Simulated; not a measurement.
Start from `O/C=[N]/[ZnH]` and change one atom or group to get `O/C=N/CF`.

PBE0-D4/def2-TZVP geometries, multiplicity 1. Each molecule was computed in one conformer, which needn't be the lowest.

Scalar relativity is left out up to krypton.

| property | `O/C=[N]/[ZnH]` |
| --- | --- |
| HOMO–LUMO gap (PBE/def2-TZVPP) / eV | 4.19 |
| size of the dipole moment (B3LYP/def2-TZVPP) / D | 0.54 |
| HOMO energy (B3LYP/def2-TZVPP) / eV | -6.68 |
| zero-point energy (PBE0-D4/def2-TZVP) / kJ/mol | 110.4 |
| ideal-gas entropy at 298 K and 1 bar (rigid rotor, harmonic PBE0-D4/def2-TZVP) / J/(mol·K) | 308 |
| HOMO energy (PBE/def2-TZVPP) / eV | -5.61 |

Question: What does the change do to each property? (Estimate.)

Answer: Computed: 
| property | `O/C=N/CF` | shift |
| --- | --- | --- |
| HOMO–LUMO gap (PBE/def2-TZVPP) / eV | 5.73 | 1.54 |
| size of the dipole moment (B3LYP/def2-TZVPP) / D | 1.10 | 0.56 |
| HOMO energy (B3LYP/def2-TZVPP) / eV | -7.71 | -1.03 |
| zero-point energy (PBE0-D4/def2-TZVP) / kJ/mol | 177.8 | 67.4 |
| ideal-gas entropy at 298 K and 1 bar (rigid rotor, harmonic PBE0-D4/def2-TZVP) / J/(mol·K) | 302 | -6 |
| HOMO energy (PBE/def2-TZVPP) / eV | -6.55 | -0.94 |

With PBE0 the HOMO falls by 1.04 eV and the LUMO rises by 0.85 eV, so the gap widens by about 1.89 eV. PBE moves the HOMO by -0.94 eV and ωB97M-V by -1.02 eV. The zero-point energy changes by 67.4 kJ/mol with +6 modes. Dipoles are sizes alone; their direction can turn.

B3LYP here is the variant with VWN-RPA as its local correlation; programs differ in this.

Positive LUMOs are unbound, so they and the gaps depend on the basis.

Wall times of runs on species here (7 to 9 atoms): PBE0-D4/def2-TZVPP single point (2 runs), 2 to 3.2 s each; B97M-V/def2-TZVPP single point (2 runs), 4.6 to 11 s each; wB97M-V/def2-TZVPP single point (2 runs), 7 to 12 s each; PBE0-D4/def2-TZVP relaxation (2 runs), 27 to 29 s each; PBE0-D4/def2-TZVP vibrational analysis (2 runs), 69 s to 2.2 min each. They ran on 2 threads of Arm Neoverse V1 or Intel Xeon 6975P-C. The hosts were shared, so the times are rough. The program was a development build.
